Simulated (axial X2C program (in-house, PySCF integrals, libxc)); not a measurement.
# TsO: from Re and ωe to a spectrum

A bond curve at the LDA level, with spin–orbit coupling, was computed with an in-house all-electron X2C program for linear molecules (integrals from PySCF) (basis Ts dyall-cv3z [14s16p11d8f1g], O dyall-av3z [7s6p3d2f] (cores contracted in-house)) for the state Ω = 3/2 (⟨Sz⟩ = 0.55, ⟨Lz⟩ = 0.95 at LDA). Its fit gives Re = 2.1237 Å, ωe = 576.3 cm⁻¹, ωexe = 2.82 cm⁻¹ and αe = 1.517e-03 cm⁻¹; the masses are 294.0000 and 15.9949 u. Two-component means X2C with spin–orbit coupling and atomic mean-field Coulomb and Gaunt terms.

(1) Find the reduced mass, Be and the force constant.

(2) Estimate the centrifugal constant by the Kratzer relation.

(3) A Morse curve ties αe to the other constants (Pekeris). How well does that hold?

(4) Where do the fundamental and the first overtone lie?

(5) The dipole moment p changes by 2.23 D/Å at Re. What harmonic infrared intensity follows?

The state is one determinant whose occupation by symmetry is held fixed; it was picked as the lowest of a PBE0 search that is not exhaustive. Density functionals use the spin component along the axis (collinear). The functionals have no current-density term, which raises determinants with orbital currents, atoms included.

Results:

(1) From the LDA values: μ = 15.1696 u. Be = 16.8576/(μ Re²) = 0.2464 cm⁻¹. k = 5.8918×10⁻⁷ μ ωe² = 2.97 mdyn/Å.

(2) D = 4Be³/ωe² = 1.80e-07 cm⁻¹.

(3) αe(Morse) = 6Be²/ωe × (√(ωexe/Be) − 1) = 1.506e-03 cm⁻¹; the LDA curve gives 1.517e-03 cm⁻¹, a ratio of 0.99.

(4) ν(1←0) = ωe − 2ωexe = 570.7 cm⁻¹; ν(2←0) = 2ωe − 6ωexe = 1135.7 cm⁻¹.

(5) I = 42.256 × (dp/dR)²/μ = 14 km/mol.

A run of the calculation behind this (2 atoms in its input) needed 5.3 s of wall time on one thread of Intel Xeon at 2.3 GHz. The host was shared, so the time is rough.
